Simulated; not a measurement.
Born–Oppenheimer molecular dynamics of H7N3Si (11 atoms, charge 0, multiplicity 1). It starts from a relaxed structure.

Computed with RKS PBE0/STO-3G.

```yaml
ensemble: NVE (velocity Verlet)
time_step: 0.5 fs
steps_asked: 250
starting_velocities_drawn_for: 500 K
seed: 823224
```

Frames 2.5 fs apart, positions in Å, forces in eV/Å.

Velocities at 30 fs (Å/ps):

```
Si -1.35 0.11 -1.58
H 18.39 -17.11 66.42
N 1.42 -1.75 2.51
H -7.96 13.78 -9.08
H -6.40 6.47 -21.81
N -0.65 -0.50 -3.91
H 0.02 5.79 6.42
H 11.86 -15.26 15.98
N 0.30 3.34 1.27
H 13.69 3.23 -0.36
H -6.78 -15.08 -11.66
```

```xyz
11
Properties=species:S:1:pos:R:3:forces:R:3 time_fs=30 energy_less_start_eV=0.170 T=356
Si 0.036 -0.055 0.003 0.17 0.53 -0.73
H 0.090 -0.167 1.422 0.10 0.04 0.53
N 1.651 0.332 -0.634 0.56 -0.96 0.85
H 2.406 -0.382 -0.356 -1.08 0.79 -0.39
H 1.655 0.333 -1.673 0.07 -0.12 -0.31
N -1.023 1.305 -0.460 0.46 1.17 -0.53
H -0.691 1.704 -1.421 -0.46 -0.44 1.77
H -0.868 2.107 0.244 -0.04 -0.80 -1.11
N -0.655 -1.571 -0.546 -0.66 -0.70 0.88
H -1.505 -1.814 0.048 0.86 0.23 -0.38
H -1.047 -1.567 -1.502 0.02 0.25 -0.58
11
Properties=species:S:1:pos:R:3:forces:R:3 time_fs=32.5 energy_less_start_eV=0.372 T=185
Si 0.033 -0.054 0.000 0.61 0.15 2.16
H 0.136 -0.204 1.564 -0.24 0.39 -2.66
N 1.654 0.327 -0.628 -1.79 1.14 -1.98
H 2.373 -0.343 -0.383 1.09 -1.28 0.41
H 1.641 0.345 -1.711 0.13 -0.11 1.67
N -1.024 1.306 -0.470 -0.08 -0.46 1.26
H -0.699 1.711 -1.366 0.29 0.39 -0.41
H -0.841 2.050 0.252 -0.14 0.17 -0.47
N -0.656 -1.564 -0.543 0.22 -0.44 -1.59
H -1.459 -1.803 0.045 -0.71 -0.32 0.65
H -1.056 -1.596 -1.531 0.62 0.36 0.98
11
Properties=species:S:1:pos:R:3:forces:R:3 time_fs=35 energy_less_start_eV=0.368 T=188
Si 0.031 -0.053 0.000 0.85 -0.12 2.01
H 0.168 -0.220 1.562 -0.40 0.47 -2.67
N 1.651 0.325 -0.629 -0.88 0.27 0.09
H 2.386 -0.362 -0.392 0.16 -0.43 0.19
H 1.635 0.351 -1.669 0.12 -0.01 -0.25
N -1.025 1.304 -0.475 -0.49 -1.74 1.13
H -0.691 1.738 -1.330 0.63 0.60 -1.45
H -0.821 2.006 0.236 -0.05 1.40 0.88
N -0.655 -1.559 -0.545 0.36 -0.42 -0.15
H -1.444 -1.809 0.072 -0.37 -0.28 0.16
H -1.034 -1.604 -1.514 0.08 0.28 0.06
11
Properties=species:S:1:pos:R:3:forces:R:3 time_fs=37.5 energy_less_start_eV=0.246 T=291
Si 0.031 -0.052 0.005 0.81 -0.10 -1.06
H 0.177 -0.209 1.415 -0.21 0.17 0.50
N 1.645 0.325 -0.630 0.88 -1.19 2.02
H 2.407 -0.406 -0.391 -1.41 1.05 -0.29
H 1.636 0.356 -1.642 0.08 0.03 -1.78
N -1.028 1.298 -0.476 0.44 1.23 -0.16
H -0.653 1.792 -1.361 -0.27 -0.87 0.98
H -0.807 2.029 0.258 -0.36 0.06 -0.27
N -0.654 -1.556 -0.547 -0.08 -0.60 2.17
H -1.448 -1.829 0.106 0.72 0.10 -0.95
H -1.008 -1.596 -1.497 -0.61 0.12 -1.16
11
Properties=species:S:1:pos:R:3:forces:R:3 time_fs=40 energy_less_start_eV=0.442 T=126
Si 0.033 -0.052 0.007 0.23 0.31 -4.74
H 0.176 -0.190 1.307 0.18 -0.25 4.39
N 1.641 0.320 -0.624 -0.15 0.19 -1.36
H 2.359 -0.401 -0.402 -0.03 -0.19 0.11
H 1.642 0.362 -1.694 0.00 -0.09 1.16
N -1.029 1.295 -0.476 0.64 2.29 0.42
H -0.627 1.800 -1.347 -0.36 -0.98 0.92
H -0.813 2.060 0.267 -0.54 -0.90 -0.90
N -0.652 -1.555 -0.542 0.26 -0.32 -0.46
H -1.420 -1.847 0.092 -0.23 -0.18 -0.25
H -1.011 -1.579 -1.530 0.00 0.12 0.70
11
Properties=species:S:1:pos:R:3:forces:R:3 time_fs=42.5 energy_less_start_eV=0.173 T=354
Si 0.035 -0.050 0.000 -0.01 0.13 -0.44
H 0.180 -0.180 1.414 -0.15 0.08 0.50
N 1.636 0.317 -0.623 -0.98 1.16 -1.87
H 2.310 -0.408 -0.406 1.12 -1.24 0.45
H 1.648 0.364 -1.694 -0.05 -0.05 1.24
N -1.028 1.301 -0.475 -0.28 -0.31 1.27
H -0.616 1.758 -1.291 0.50 0.36 -1.47
H -0.849 2.047 0.233 -0.26 0.23 0.45
N -0.649 -1.556 -0.539 0.80 -0.03 -1.60
H -1.405 -1.875 0.065 -0.89 -0.37 0.51
H -1.017 -1.556 -1.532 0.19 0.05 0.95
11
Properties=species:S:1:pos:R:3:forces:R:3 time_fs=45 energy_less_start_eV=0.348 T=206
Si 0.037 -0.049 -0.007 -0.30 0.05 3.33
H 0.177 -0.167 1.559 -0.32 0.23 -2.68
N 1.629 0.317 -0.628 0.98 -1.06 1.75
H 2.309 -0.470 -0.390 -0.61 0.81 -0.21
H 1.652 0.363 -1.637 0.04 0.09 -1.84
N -1.028 1.306 -0.469 -0.07 -1.16 -0.41
H -0.583 1.729 -1.305 0.07 0.35 -0.68
H -0.901 2.047 0.222 0.05 1.02 1.05
N -0.643 -1.557 -0.541 0.02 -0.74 1.06
H -1.430 -1.920 0.058 0.57 0.38 -0.29
H -1.016 -1.530 -1.488 -0.43 0.03 -1.08
11
Properties=species:S:1:pos:R:3:forces:R:3 time_fs=47.5 energy_less_start_eV=0.352 T=202
Si 0.039 -0.047 -0.009 -0.67 0.22 3.67
H 0.156 -0.142 1.559 -0.19 0.11 -2.64
N 1.625 0.313 -0.627 1.27 -1.04 0.41
H 2.283 -0.495 -0.383 -0.54 0.91 -0.36
H 1.657 0.367 -1.664 -0.01 -0.06 -0.37
N -1.028 1.308 -0.465 0.68 0.96 -0.93
H -0.548 1.718 -1.353 -0.90 -0.15 1.41
H -0.950 2.093 0.260 0.17 -0.67 -0.79
N -0.637 -1.561 -0.539 -0.35 -0.78 0.09
H -1.430 -1.946 0.041 0.62 0.49 -0.12
H -1.035 -1.502 -1.493 -0.07 0.00 -0.38
11
Properties=species:S:1:pos:R:3:forces:R:3 time_fs=50 energy_less_start_eV=0.232 T=304
Si 0.039 -0.045 -0.002 -1.22 0.57 0.40
H 0.124 -0.110 1.416 0.12 -0.14 0.61
N 1.625 0.305 -0.626 -0.23 1.03 -2.26
H 2.234 -0.476 -0.393 1.16 -1.05 0.17
H 1.662 0.366 -1.711 -0.14 -0.22 1.86
N -1.025 1.312 -0.464 0.28 0.50 0.06
H -0.560 1.704 -1.333 -0.48 0.37 0.51
H -0.989 2.107 0.260 0.27 -0.93 -0.96
N -0.632 -1.569 -0.538 0.35 0.17 -2.36
H -1.400 -1.946 0.020 -0.68 -0.12 0.84
H -1.057 -1.474 -1.518 0.57 -0.18 1.13
11
Properties=species:S:1:pos:R:3:forces:R:3 time_fs=52.5 energy_less_start_eV=0.402 T=160
Si 0.037 -0.042 0.004 -1.42 0.76 -3.61
H 0.100 -0.087 1.317 0.34 -0.31 4.39
N 1.626 0.301 -0.632 0.27 -0.04 0.15
H 2.240 -0.504 -0.398 0.43 -0.15 -0.03
H 1.659 0.354 -1.669 -0.10 -0.05 -0.26
N -1.021 1.318 -0.463 -0.34 -2.19 0.25
H -0.598 1.714 -1.290 0.45 1.03 -1.60
H -1.013 2.077 0.214 0.15 0.89 1.02
N -0.626 -1.575 -0.545 0.36 0.02 -0.42
H -1.400 -1.948 0.041 -0.05 0.19 0.22
H -1.051 -1.456 -1.489 -0.07 -0.15 -0.13
11
Properties=species:S:1:pos:R:3:forces:R:3 time_fs=55 energy_less_start_eV=0.160 T=365
Si 0.031 -0.037 0.005 -0.68 0.44 0.15
H 0.093 -0.081 1.433 0.12 -0.16 0.37
N 1.628 0.297 -0.637 1.23 -1.45 2.32
H 2.269 -0.539 -0.405 -0.76 1.21 -0.35
H 1.649 0.340 -1.644 -0.07 0.06 -2.04
N -1.018 1.316 -0.462 0.14 -0.49 -1.18
H -0.619 1.774 -1.319 -0.24 -0.16 0.13
H -1.028 2.087 0.217 0.11 0.40 0.81
N -0.619 -1.582 -0.554 0.13 -0.31 1.61
H -1.402 -1.940 0.074 0.72 0.50 -0.62
H -1.051 -1.447 -1.468 -0.71 -0.05 -1.20
11
Properties=species:S:1:pos:R:3:forces:R:3 time_fs=57.5 energy_less_start_eV=0.336 T=216
Si 0.025 -0.031 0.005 0.12 0.07 2.82
H 0.093 -0.084 1.581 -0.07 -0.02 -2.71
N 1.634 0.287 -0.635 0.19 0.16 -1.29
H 2.265 -0.516 -0.428 0.17 -0.18 0.05
H 1.635 0.327 -1.710 -0.13 -0.09 1.28
N -1.015 1.312 -0.464 -0.03 2.31 -0.52
H -0.650 1.828 -1.346 -0.44 -0.98 1.27
H -1.036 2.115 0.262 0.17 -1.42 -0.88
N -0.611 -1.590 -0.558 0.15 0.46 -0.82
H -1.371 -1.906 0.078 -0.33 -0.06 0.03
H -1.084 -1.442 -1.500 0.19 -0.25 0.76
```

Of the whole run (125 fs, mean temperature of the second half 245 K): The conserved energy stayed within 0.88 meV per atom of its start (net change 0.36 meV per atom), so the integration is sound. Over the second half the temperature averaged 0.49 of the 500 K drawn at the start: a run that starts near a minimum puts about half its kinetic energy into the potential. A run of 0.12 ps of so small a system gives no equilibrium averages. Limits of this set-up: minimal basis.

Run time: 6.1 min on 1 thread of Arm Neoverse V2 (shared host), peak memory 0.087 GiB.
